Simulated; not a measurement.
All-electron atom: At2+ in [Hg] 6p3. All-electron calculation, Dirac Kohn-Sham, BLYP, spin-unpolarised, spherical densities, finite nucleus; open shells fill j = l - 1/2 first; Fermi nuclear charge, rms radius 5.5391 fm. Program: a radial shooting solver on a logarithmic mesh with Libxc functionals.

Radial electron density D(r) = 4 pi r^2 rho(r):

r (bohr)   D(r) (e/bohr)
0.0008007          11.07
0.001076           16.86
0.001459           25.49
0.001977           37.64
0.002658           53.35
0.003603           73.22
0.004883           94.99
0.006564           114.0
0.008897           125.6
0.01206            124.9
0.01634            115.6
0.02197            112.6
0.02978            129.8
0.04035            156.2
0.05425            156.9
0.07353            132.5
0.09965            136.1
0.134              153.1
0.1816             116.0
0.2461             89.76
0.3309             105.4
0.4484             74.81
0.6077             37.20
0.817              28.30
1.107              17.98
1.501              8.479
2.018              4.168
2.734              1.597
3.706             0.3312
4.982            0.03070
6.753          0.0008108

D(r) has 4 maxima, at r = 0.0102, 0.0470, 0.131, 0.331 bohr, and minima at 0.0203, 0.0836, 0.236 bohr, inside which lie 2.05, 11.00, 30.11 electrons.

Run time: the run behind this took 0.13 s on one thread (processor not recorded).
